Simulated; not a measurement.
A basis-limit estimate, worked out

An elementary step of CH₇FSSi, closed shell (CH₅FSi ([CH3][SiH2][F]) + H₂S → CH₆SSi ([CH3][SiH2][SH]) + HF; Si–F, H–S broken or loosened, Si–S, F–H formed or tightened). “Start” and “end” are the PBE0-D4/def2-TZVP structures reached by relaxing down either side of its saddle point, with the molecules still in contact.

Computed with an electronic-structure code (basis: def2-TZVPP and def2-QZVPP); correlated methods freeze the cores.

Energies in eV:

| quantity | end | start |
| --- | --- | --- |
| Hartree–Fock, triple zeta (X = 3) | -22530.26941 | -22531.21140 |
| Hartree–Fock, quadruple zeta (X = 4) | -22530.99963 | -22531.96593 |
| MP2 correlation, X = 3 | -20.79700 | -20.47100 |
| MP2 correlation, X = 4 | -22.51805 | -22.16245 |
| CCSD(T) correlation, X = 3 | -22.96682 | -22.69368 |

(1) Work out the step energy at the basis limit: extrapolate Hartree–Fock as E(X) = E∞ + A exp(−7.88 √X) and the MP2 correlation as E(X) = E∞ + B X^−2.97 (the exponents that Neese and Valeev fitted for def2-TZVPP and QZVPP), then add CCSD(T) − MP2 in triple zeta.

T1 diagnostic: at most 0.013.

Results:

(1) Each step is linear, so take the differences first (end − start): Hartree–Fock 0.94199 (X = 3) and 0.96630 (X = 4); MP2 correlation -0.32600 and -0.35560; CCSD(T) correlation -0.27314.
Two points give E∞ = E(4) + w [E(4) − E(3)], with w = 1/(exp(7.88 (2 − √3)) − 1) = 0.1377 for Hartree–Fock and w = 1/((4/3)^2.97 − 1) = 0.7407 for the correlation.
Hartree–Fock: 0.96630 + 0.1377 × 0.02431 = 0.9696 eV.
MP2 correlation: -0.35560 + 0.7407 × (-0.02960) = -0.3775 eV.
CCSD(T) − MP2: -0.27314 − (-0.32600) = 0.0529 eV.
Sum: 0.9696 + (-0.3775) + 0.0529 = 0.6450 eV, or 14.87 kcal/mol. Plain CCSD(T) in triple zeta gives 0.6688 eV, so the larger basis shifts the result by -0.0238 eV.

Labels in which every atom is bracketed show which atoms are joined, not bond orders.

For scale, one of the runs: CCSD(T)/def2-TZVPP, 244 basis functions, launched by `dft run in.yaml --threads 4 --pin off --events-out ev --progress --plain --max-ram 9574MiB`. Hardware: 4 CPU threads of an Arm Neoverse V2, shared host. Wall time 81 s; peak host memory 4.7 GiB.
